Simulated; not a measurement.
Reactions of C2H7ClInN (`C[CH2][In]([NH2])[Cl]`).

Program: an electronic-structure code. Geometries: PBE0-D4/def2-TZVP. ΔE: electronic, gas phase. CCSD(T)/CBS is the MP2 limit (def2-TZVPP, def2-QZVPP) plus CCSD(T) − MP2 in def2-TZVPP, frozen cores. This one scheme is used for every species. Functionals use def2-TZVPP. B3LYP here is the variant with VWN-RPA as its local correlation; programs differ in this. Elements past krypton have def2 core potentials. For In outer-core shells are correlated without core-valence functions, which leaves a few kJ/mol of doubt a bond. One conformer a species, not always the lowest.

```tsv
reaction	PBE0-D4 (eV)	B3LYP-D4 (eV)	HF/CBS(def2) (eV)	CCSD/CBS(def2) (eV)
`C[CH2][In]([NH2])[Cl]` → `[NH2][InH][Cl]` + `C=C`	1.44	1.22	0.88	1.31
`C[CH2][In]([NH2])[Cl]` + CH₄ → `[CH3][In]([NH2])[Cl]` + `CC`	-0.04	-0.03	-0.14	-0.04
`C[CH2][In]([NH2])[Cl]` + H–F → `C[CH2][In]([F])[Cl]` + NH₃	-0.55	-0.62	-0.72	-0.50
`C[CH2][In]([NH2])[Cl]` + HCl → `[NH2][In]([Cl])[Cl]` + `CC`	-1.35	-1.36	-1.68	-1.32
`C[CH2][In]([NH2])[Cl]` + HCl → `C[CH2][In]([Cl])[Cl]` + NH₃	-1.18	-1.17	-1.34	-1.12
`C[CH2][In]([NH2])[Cl]` + `CNC` → `C[N](C)[In]([NH2])[Cl]` + `CC`	-0.16	-0.21	-0.20	-0.22
`C[CH2][In]([NH2])[Cl]` + `S[SiH2]Cl` → `CCS[SiH2]Cl` + `[NH2][InH][Cl]`	0.19	0.21	0.18	0.29
`C[CH2][In]([NH2])[Cl]` + H₂O → `C[CH2][In]([OH])[Cl]` + NH₃	-0.15	-0.19	-0.19	-0.13
`C[CH2][In]([NH2])[Cl]` + H₂ → `[NH2][InH][Cl]` + `CC`	-0.48	-0.47	-0.81	-0.44
`C[CH2][In]([NH2])[Cl]` + H₂ → `C[CH2][InH][NH2]` + HCl	1.16	1.19	1.17	1.19
```

(1) Give the CCSD(T)/CBS values in the same order. (An estimate is asked.)

Largest T1 diagnostic: 0.014, for `[NH2][InH][Cl]`.

Results:

(1) The program gave: 1.34, -0.02, -0.48, -1.29, -1.10, -0.24, 0.29, -0.13, -0.37, 1.22 eV.

Wall times of runs on species here (2 to 14 atoms): PBE0-D4/def2-TZVPP single point (20 runs), 0.05 to 23 s each on 2 to 4 threads, plus one NVIDIA H100 GPU for 2 of the runs; PBE0-D4/def2-TZVP vibrational analysis (17 runs), 0.15 s to 3.3 min each on 2 to 4 threads, plus one NVIDIA H100 GPU for one of the runs. They ran on various AMD EPYC, Arm Neoverse and Intel Xeon processors (where recorded). Some hosts and some GPUs were shared, and the program was a development build.
